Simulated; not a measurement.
Wavefunction ladder for C3H3BN2, SMILES `CB(C#N)C#N`

```xyz
9

C    -0.419   -1.062    0.406
B     0.071    0.307   -0.111
C     0.509    1.416    0.851
N     0.827    2.231    1.602
C     0.195    0.600   -1.610
N     0.271    0.790   -2.744
H     0.487   -1.684    0.502
H    -0.865   -1.016    1.400
H    -1.075   -1.581   -0.293
```

Charge 0, multiplicity 1. Geometry: relaxed with PBE0-D4/def2-TZVP. Frozen core, restricted reference. CBS rows extrapolate triple and quadruple zeta; past MP2 they add the triple-zeta difference.

```json
{"basis": "def2-SVP", "HF (Eh)": "-248.74859", "MP2 corr.": "-0.76688", "CCSD corr.": "-0.79542", "(T)": "-0.03309", "CCSD(T) total": "-249.57710"}
{"basis": "def2-TZVPP", "HF (Eh)": "-249.03598", "MP2 corr.": "-0.92748", "CCSD corr.": "-0.94518", "(T)": "-0.04879", "CCSD(T) total": "-250.02995"}
{"basis": "def2-QZVPP", "HF (Eh)": "-249.04591", "MP2 corr.": "-0.98791", "CCSD corr.": "–", "(T)": "–", "CCSD(T) total": "–"}
{"basis": "CBS(def2)", "HF (Eh)": "-249.04727", "MP2 corr.": "-1.03267", "CCSD corr.": "-1.05037", "(T)": "as TZ", "CCSD(T) total": "-250.14643"}
```

Wall-clock times of runs on this molecule (9 atoms): PBE0-D4/def2-SVP single point, 1.4 s; PBE0-D4/def2-TZVPP single point, 4.4 s; PBE0-D4/def2-QZVPP single point, 10 s; MP2/def2-QZVPP single point, 30 s; CCSD(T)/def2-TZVPP single point, 2.1 min; PBE0-D4/def2-TZVP vibrational analysis, 3.6 min. They ran on 2 threads (processor not recorded). The program was a development build.
